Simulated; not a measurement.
Values are calculated unless marked as measured or tabulated.
Species: neutral thorium. Configuration: [Rn] 6d2 7s2.

Code: a radial shooting solver on a logarithmic mesh with Libxc functionals. Model: scalar-relativistic Kohn-Sham, LDA (Slater exchange, Perdew-Wang correlation), spin-unpolarised, spherical densities, finite nucleus; Fermi nuclear charge, rms radius 5.7848 fm.

Energy parts (Ry):
part                        energy
total                  -52840.3315
kinetic                 61504.0042
electron-nucleus      -133209.4475
Hartree                 19745.2193
exchange-correlation     -880.1075

Orbitals (lengths in bohr, moments of r in powers of bohr; r(max) is where P^2 peaks):
[
 {"orbital": "1s", "occ.": "2", "eigenvalue (Ry)": "-8072.224", "<r^4>": "2.206e-07", "<1/r>": "117.8", "<r^2>": "0.0002789", "r(max)": "0.008461"},
 {"orbital": "2s", "occ.": "2", "eigenvalue (Ry)": "-1497.174", "<r^4>": "0.00003054", "<1/r>": "27.76", "<r^2>": "0.004178", "r(max)": "0.05000"},
 {"orbital": "2p", "occ.": "6", "eigenvalue (Ry)": "-1254.398", "<r^4>": "0.00002716", "<1/r>": "23.48", "<r^2>": "0.003691", "r(max)": "0.04244"},
 {"orbital": "3s", "occ.": "2", "eigenvalue (Ry)": "-375.2458", "<r^4>": "0.001080", "<1/r>": "10.25", "<r^2>": "0.02677", "r(max)": "0.1413"},
 {"orbital": "3p", "occ.": "6", "eigenvalue (Ry)": "-307.4240", "<r^4>": "0.001266", "<1/r>": "9.041", "<r^2>": "0.02845", "r(max)": "0.1435"},
 {"orbital": "3d", "occ.": "10", "eigenvalue (Ry)": "-246.2536", "<r^4>": "0.0009748", "<1/r>": "8.412", "<r^2>": "0.02365", "r(max)": "0.1171"},
 {"orbital": "4s", "occ.": "2", "eigenvalue (Ry)": "-94.27666", "<r^4>": "0.02216", "<1/r>": "4.468", "<r^2>": "0.1244", "r(max)": "0.3151"},
 {"orbital": "4p", "occ.": "6", "eigenvalue (Ry)": "-72.08299", "<r^4>": "0.03048", "<1/r>": "3.952", "<r^2>": "0.1445", "r(max)": "0.3357"},
 {"orbital": "4d", "occ.": "10", "eigenvalue (Ry)": "-48.98531", "<r^4>": "0.03870", "<1/r>": "3.569", "<r^2>": "0.1583", "r(max)": "0.3391"},
 {"orbital": "4f", "occ.": "14", "eigenvalue (Ry)": "-24.23813", "<r^4>": "0.04687", "<1/r>": "3.221", "<r^2>": "0.1610", "r(max)": "0.2959"},
 {"orbital": "5s", "occ.": "2", "eigenvalue (Ry)": "-20.79831", "<r^4>": "0.4147", "<1/r>": "1.998", "<r^2>": "0.5433", "r(max)": "0.6595"},
 {"orbital": "5p", "occ.": "6", "eigenvalue (Ry)": "-14.00721", "<r^4>": "0.6839", "<1/r>": "1.727", "<r^2>": "0.6911", "r(max)": "0.7323"},
 {"orbital": "5d", "occ.": "10", "eigenvalue (Ry)": "-6.68798", "<r^4>": "1.458", "<1/r>": "1.421", "<r^2>": "0.9803", "r(max)": "0.8346"},
 {"orbital": "6s", "occ.": "2", "eigenvalue (Ry)": "-3.38819", "<r^4>": "9.822", "<1/r>": "0.8589", "<r^2>": "2.620", "r(max)": "1.409"},
 {"orbital": "6p", "occ.": "6", "eigenvalue (Ry)": "-1.72651", "<r^4>": "23.35", "<1/r>": "0.6898", "<r^2>": "3.957", "r(max)": "1.674"},
 {"orbital": "6d", "occ.": "2", "eigenvalue (Ry)": "-0.23612", "<r^4>": "252.9", "<1/r>": "0.4114", "<r^2>": "11.67", "r(max)": "2.435"},
 {"orbital": "7s", "occ.": "2", "eigenvalue (Ry)": "-0.33524", "<r^4>": "519.0", "<1/r>": "0.3105", "<r^2>": "18.44", "r(max)": "3.500"}
]

The highest occupied level is 6d at -3.213 eV. The density falls to 0.001 e/bohr^3 at r = 5.46 bohr. Summed over all electrons, <r^2> = 109.7 bohr^2, which gives a Langevin (diamagnetic) susceptibility term of -86.9 x 10^-6 cm^3/mol. The electron density at the nucleus is 5.703e+06 e/bohr^3 (large components only).

The calculation behind this took 0.15 s of wall time on one thread (processor not recorded).
